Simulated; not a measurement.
Computed with an electronic-structure code on PBE0-D4/def2-TZVP structures; ΔE is electronic, products minus reactants. CCSD(T)/CBS adds triple-zeta CCSD(T) − MP2 to the extrapolated MP2 energy (def2 sets, frozen cores). DFT in def2-TZVPP. B3LYP here is the variant with VWN-RPA as its local correlation; programs differ in this. For Se outer-core shells are correlated without core-valence functions, which leaves a few kJ/mol of doubt a bond. Scalar relativity is left out up to krypton. One conformer a species, not always the lowest.

Reaction (redistribution): `C=CB[SeH]` + `BC#C` → `C#C[SeH]` + `BBC=C`

`C=CB[SeH]`:

```xyz
9

C     0.249    1.591    0.258
C     0.288    0.351   -0.240
B    -0.529   -0.781    0.396
Se   -0.545   -2.587   -0.243
H    -0.362    1.825    1.125
H     0.816    2.413   -0.171
H     0.917    0.171   -1.111
H    -1.220   -0.591    1.352
H     0.385   -2.393   -1.367
```

`BC#C`:

```xyz
6

B     0.295   -1.080    0.174
C    -0.096    0.350   -0.057
C    -0.411    1.503   -0.243
H    -0.503   -1.852    0.611
H     1.404   -1.441   -0.079
H    -0.689    2.519   -0.406
```

`C#C[SeH]`:

```xyz
5

C    -0.504    1.167    0.295
C    -0.142    0.024    0.201
Se    0.330   -1.737    0.181
H    -0.819    2.182    0.369
H     1.135   -1.635   -1.046
```

`BBC=C`:

Cartesian coordinates in Å:
```
B 0.540 -1.951 0.548
B -0.030 -0.413 0.496
C 0.021 0.605 -0.664
C -0.501 1.830 -0.531
H -0.141 -2.897 0.258
H 1.646 -2.213 0.938
H -0.565 -0.022 1.508
H 0.480 0.359 -1.620
H -0.972 2.135 0.398
H -0.480 2.567 -1.330
```

```
    level  ΔE (kJ/mol)
revPBE-D4        193.5
    B3LYP        194.9
```

(1) What does CCSD(T)/CBS give? (An estimate is asked.)

Largest T1 diagnostic among the species: 0.014.

## Answers

(1) The calculation gave: +200.4 kJ/mol. The listed levels differ from it by -6.9, -5.5 kJ/mol.

At CCSD(T), def2-SVP lies +5.3 kJ/mol from the extrapolated value and def2-TZVPP −2.3 kJ/mol. Leaving LDA and LC-ωPBE aside and taking each functional with its dispersion term where it has one, the values, not all of them listed here, spread over 12.5 kJ/mol, from ωB97X-V to r2SCAN-D4. LDA lies +4.0 kJ/mol from PBE without D4.

CCSD(T)/CBS has its own doubt, a few kJ/mol and more with outer-core shells, so smaller differences from it don't rank the levels.

Wall-clock times of runs on species here (5 to 10 atoms): revPBE-D4/def2-TZVPP single point (4 runs), 1.1 to 2.2 s each; CCSD(T)/def2-SVP single point (4 runs), 0.85 to 4.9 s each; LC-wPBE/def2-TZVPP single point (3 runs), 1.5 to 2.7 s each; r2SCAN-D4/def2-TZVPP single point (4 runs), 2.8 to 4.6 s each; PBE0-D4/def2-TZVP relaxation (4 runs), 9 to 43 s each; PBE0-D4/def2-TZVP vibrational analysis (3 runs), 39 s to 2 min each. They ran on 2 threads of various AMD EPYC, Arm Neoverse and Intel Xeon processors (where recorded). Some hosts were shared, so the times are rough. The program was a development build.
